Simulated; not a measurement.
Reactions of `FC(F)(F)[O][GeH3]`.

Gas-phase electronic energies from the program, PBE0-D4/def2-TZVP geometries. CBS: MP2 limit from def2 TZ/QZ plus the TZ coupled-cluster correction, frozen cores. This one scheme is used for every species. DFT in def2-TZVPP. Elements past krypton have def2 core potentials. For Ge, Te outer-core shells are correlated without core-valence functions, which leaves a few kJ/mol of doubt a bond. Scalar relativity is left out up to krypton. One conformer a species, not always the lowest.

| reaction | B2PLYP (kcal/mol) | ωB97M-V (kcal/mol) | r2SCAN-D4 (kcal/mol) | PBE0-D4 (kcal/mol) | CCSD(T)/CBS(def2) (kcal/mol) |
| --- | --- | --- | --- | --- | --- |
| `FC(F)(F)[O][GeH3]` + `O[SiH](F)S` → `O[SiH](F)[S][GeH3]` + `OC(F)(F)F` | -2.7 | -3.8 | -4.3 | -6.1 | -4.2 |
| `FC(F)(F)[O][GeH3]` + H₂Te → `FC(F)(F)[TeH]` + `[OH][GeH3]` | 13.0 | 14.3 | 13.4 | 13.6 | 12.0 |
| `FC(F)(F)[O][GeH3]` + `NC#CO` → `NC#C[O][GeH3]` + `OC(F)(F)F` | 0.1 | 1.1 | 0.3 | 0.3 | 0.3 |
| `FC(F)(F)[O][GeH3]` + HCl → `FC(F)(F)Cl` + `[OH][GeH3]` | 15.2 | 15.9 | 15.1 | 15.1 | 15.5 |
| `FC(F)(F)[O][GeH3]` + `O[SiH](F)F` → `F[SiH](F)[O][GeH3]` + `OC(F)(F)F` | -1.6 | -1.2 | -1.3 | -1.8 | -1.7 |
| `FC(F)(F)[O][GeH3]` + `BSC` → `BS[CH2][GeH3]` + `OC(F)(F)F` | 13.3 | 12.4 | 12.3 | 10.6 | 11.0 |
| `FC(F)(F)[O][GeH3]` + `O[SiH](O)O` → `O[SiH](O)[O][GeH3]` + `OC(F)(F)F` | -0.6 | -0.3 | -0.4 | -0.9 | -0.8 |
| `FC(F)(F)[O][GeH3]` + `N[SiH](O)F` → `O[SiH](F)[NH][GeH3]` + `OC(F)(F)F` | 7.0 | 6.6 | 6.7 | 5.4 | 5.8 |

Largest T1 diagnostic: 0.014, for `BSC`.

Wall times of runs on species here (2 to 11 atoms): PBE0-D4/def2-TZVPP single point (19 runs), 0.2 to 6 s each on 2 to 4 threads; PBE0-D4/def2-TZVP vibrational analysis (16 runs), 1.5 s to 3.6 min each on 2 to 4 threads, plus one NVIDIA H100 GPU for one of the runs. They ran on various AMD EPYC, Arm Neoverse and Intel Xeon processors (where recorded). Some hosts and some GPUs were shared, so the times are rough. The program was a development build.
